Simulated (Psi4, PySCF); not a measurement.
H₂Si₂, singlet, at a GFN2-xTB geometry. Base run: PBE0/def2-SVP, TDDFT (PySCF).

The PySCF input:
```python
from pyscf import gto, scf, dft, tdscf

mol = gto.Mole()
mol.atom = '''
    Si    0.59271063    0.95845026   -0.03926627
    Si   -0.59085046   -0.95760218   -0.07326970
    H     1.72758118    0.44422945    0.81991572
    H    -1.75362359   -0.45610268    0.75558785
'''
mol.basis = 'def2-svp'
mol.verbose = 4
mol.build()

mf = dft.RKS(mol)
mf.xc = 'pbe0'
mf.kernel()
td = mf.TDDFT()
td.nstates = 5
td.kernel()
td.analyze()
```

Programs used: Psi4, PySCF; a row that names a program was run with it.

The base run was repeated with changes; each row names its change, and settings that it needs were set with it.

| change | first excitation (eV) | oscillator strength of the first | second (eV) |
|---|---|---|---|
| base | 1.20 | 0.000 | 2.36 |
| nstates = 15 | 1.20 | 0.000 | 2.36 |
| functional = bhandhlyp | 1.21 | 0.001 | 2.33 |
| functional = hf | 1.25 | 0.003 | 2.30 |
| basis = aug-cc-pVDZ | 1.21 | 0.000 | 2.30 |
| conv_tol = 1e-3 | 1.20 | 0.000 | 2.36 |
| basis = 6-31+G* | 1.17 | 0.000 | 2.34 |
| nstates = 10 | 1.20 | 0.000 | 2.36 |
| functional = b3lyp | 1.20 | 0.000 | 2.36 |
| code = psi4 | 1.20 | 0.000 | 2.36 |
| basis = def2-SVPD | 1.23 | 0.000 | 2.33 |

An iterative solver can miss low states, so a row lists the states that it found.
